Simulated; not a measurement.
Reaction (redistribution): `[BH2][AlH][CH3]` + `C[SiH2]C(=N)N` → `[CH3][AlH][BH]N` + `C[SiH2]C=N`

Calculated with an electronic-structure code (gas phase, PBE0-D4/def2-TZVP geometries, no zero-point term in ΔE). CCSD(T)/CBS adds triple-zeta CCSD(T) − MP2 to the extrapolated MP2 energy (def2 sets, frozen cores). DFT in def2-TZVPP. Each species was taken in one conformer, which may not be the lowest.

`[BH2][AlH][CH3]`:

Cartesian coordinates in Å:
```
B -0.267 1.773 0.950
Al 0.503 -0.145 0.479
C -0.146 -1.227 -1.020
H 0.179 2.789 0.490
H -1.186 1.945 1.704
H 1.683 -0.746 1.375
H -1.021 -0.812 -1.524
H 0.648 -1.337 -1.768
H -0.393 -2.240 -0.686
```

`C[SiH2]C(=N)N`:

```xyz
13

C    -0.128    2.068    0.290
Si    0.293    0.594   -0.762
C     0.092   -1.000    0.254
N     0.368   -0.888    1.497
N    -0.248   -2.149   -0.406
H     0.098    3.003   -0.227
H    -1.187    2.062    0.555
H     0.451    2.018    1.213
H     1.695    0.648   -1.257
H    -0.594    0.490   -1.961
H     0.282   -1.777    1.997
H    -0.666   -2.086   -1.317
H    -0.455   -2.981    0.123
```

`[CH3][AlH][BH]N`:

Cartesian coordinates in Å:
```
C -1.697 -0.509 1.504
Al -0.290 0.434 0.520
B 0.881 -0.363 -1.089
N 1.839 0.453 -1.681
H -1.476 -0.525 2.577
H -1.842 -1.540 1.175
H -2.654 0.015 1.402
H 0.001 1.950 0.973
H 0.791 -1.473 -1.545
H 2.431 0.156 -2.443
H 2.015 1.402 -1.394
```

`C[SiH2]C=N`:

```xyz
11

C    -0.554   -1.565    0.255
Si    0.541   -0.200   -0.401
C    -0.284    1.491   -0.201
N     0.167    2.472    0.469
H    -0.073   -2.538    0.134
H    -0.766   -1.418    1.317
H    -1.505   -1.590   -0.282
H     0.831   -0.430   -1.844
H     1.827   -0.123    0.349
H    -1.251    1.665   -0.694
H     1.068    2.238    0.896
```

| level | ΔE (kcal/mol) |
| --- | --- |
| PBE0-D4 | -32.5 |
| r2SCAN | -32.1 |
| HF/def2-TZVPP | -31.6 |
| HF/def2-QZVPP | -31.6 |

Task: What does CCSD(T)/CBS give? (Best estimate.)

Result: Computed: -34.8 kcal/mol. The listed levels differ from it by 2.3, 2.7, 3.2, 3.2 kcal/mol.

Largest T1 diagnostic among the species: 0.013.

In def2-TZVPP, CCSD(T) changes the Hartree–Fock value by −3.4 kcal/mol (the triples alone add −0.3 kcal/mol) and MP2 changes it by −2.8 kcal/mol. The D4 term adds +1.0 kcal/mol with B3LYP and +0.5 kcal/mol with PBE0; it sums over pairs of atoms, weighted by their polarisabilities, and B3LYP, whose exchange is more repulsive, gets the larger term.

B3LYP here is the variant with VWN-RPA as its local correlation; programs differ in this.

CCSD(T)/CBS has its own doubt, a few kJ/mol and more with outer-core shells, so smaller differences from it don't rank the levels.

Wall times of runs on species here (9 to 13 atoms): PBE0-D4/def2-TZVPP single point (4 runs), 2.5 to 6 s each on 2 to 4 threads; MP2/def2-QZVPP single point (4 runs), 20 to 43 s each on 2 to 4 threads; PBE0-D4/def2-TZVP relaxation (4 runs), 13 s to 2.1 min each on 2 to 4 threads; PBE0-D4/def2-TZVP vibrational analysis (3 runs), 76 s to 4.4 min each on 2 threads; CCSD(T)/def2-TZVPP single point (4 runs), 32 s to 11 min each on 2 to 4 threads. They ran on Arm Neoverse N1 or Arm Neoverse V1. The hosts were shared, so the times are rough. The program was a development build.
